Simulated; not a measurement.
Species: C5H10Si (charge 0, singlet). SMILES: C=CC(=C)C[SiH3]

Atoms: C1, C2, C3, C4, C5, Si6, H7, H8, H9, H10, H11, H12, H13, H14, H15, H16. Bonds: C1-C2, C1-H7, C1-H8, C2-C3, C2-H9, C3-C4, C3-C5, C4-H10, C4-H11, C5-Si6, C5-H12, C5-H13, Si6-H14, Si6-H15, Si6-H16.

Optimised bond lengths (Å) and angles (degrees) at several levels: HF/def2-TZVP with the program; PBE/def2-TZVP with the program; r2SCAN/def2-TZVP with the program; B3LYP-D3(BJ)/def2-TZVP with the program; wB97X-V/def2-TZVP with the program.

```
coordinate  HF/def2-TZVP  PBE/def2-TZVP  r2SCAN/def2-TZVP  B3LYP-D3(BJ)/def2-TZVP  wB97X-V/def2-TZVP
----------  ------------  -------------  ----------------  ----------------------  -----------------
C1-C2              1.319          1.343             1.336                   1.333                ___
C1-H7              1.074          1.090             1.083                   1.082                ___
C2-C3              1.476          1.464             1.460                   1.463                ___
C2-H9              1.076          1.095             1.088                   1.086                ___
C3-C4              1.324          1.351             1.344                   1.340                ___
C3-C5              1.509          1.506             1.502                   1.504                ___
C5-Si6             1.894          1.902             1.890                   1.892                ___
C5-H12             1.085          1.101             1.094                   1.092                ___
C2-C1-H7           120.6          121.0             120.9                   120.9                ___
C2-C1-H8           123.1          122.6             122.5                   122.6              122.6
```

Task: Complete the blanks.

Result: 
- C1-C2, wB97X-V/def2-TZVP: 1.331
- C1-H7, wB97X-V/def2-TZVP: 1.085
- C2-C3, wB97X-V/def2-TZVP: 1.475
- C2-H9, wB97X-V/def2-TZVP: 1.089
- C3-C4, wB97X-V/def2-TZVP: 1.336
- C3-C5, wB97X-V/def2-TZVP: 1.507
- C5-Si6, wB97X-V/def2-TZVP: 1.889
- C5-H12, wB97X-V/def2-TZVP: 1.095
- C2-C1-H7, wB97X-V/def2-TZVP: 120.8
